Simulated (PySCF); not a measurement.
Al(Cl)(OH)2(OH2) (AlClH₄O₃), SMILES O.[OH][Al]([Cl])[OH] (of its parts, which are bonded in the computed structure), neutral, multiplicity 1.

Coordinates come from a B3LYP-D3(BJ)/def2-SVP optimisation. The structure was generated by enumeration; whether it is a known compound was not checked. One conformer was computed; it need not be the lowest.

Method: TDDFT-PBE/def2-SVPD (PySCF).

Vertical excitations. Gas-phase values at a fixed geometry. State labels are in the subgroup Cs.

Estimate the UV-visible absorptions. (Estimate from the structure and the level; the computed values follow.)


```tsv
state	symmetry	energy (eV)	λ (nm)	f	main pairs
S1	A"	5.40	230	0.001	HOMO→LUMO 100 %
S2	A"	5.81	213	0.023	HOMO−1→LUMO 100 %
S3	A'	5.86	212	0.002	HOMO−2→LUMO 100 %
S4	A'	5.98	207	0.041	HOMO−3→LUMO 99 %
S5	A"	6.59	188	0.000	HOMO−5→LUMO 100 %
S6	A'	6.63	187	0.102	HOMO−4→LUMO 99 %
S7	A"	6.65	186	0.000	HOMO→LUMO+1 99 %
S8	A'	7.10	175	0.002	HOMO→LUMO+2 76 %, HOMO−2→LUMO+1 17 %
S9	A"	7.16	173	0.049	HOMO−1→LUMO+1 95 %
S10	A'	7.16	173	0.002	HOMO−2→LUMO+1 50 %, HOMO−3→LUMO+1 48 %
T1	A"	5.32	233	0	HOMO→LUMO 100 %
T2	A"	5.72	217	0	HOMO−1→LUMO 100 %
T3	A'	5.79	214	0	HOMO−2→LUMO 99 %
T4	A'	5.84	212	0	HOMO−3→LUMO 99 %
```
Triplets are in the Tamm–Dancoff approximation, which puts them higher than full response would, so one can lie above its singlet here.
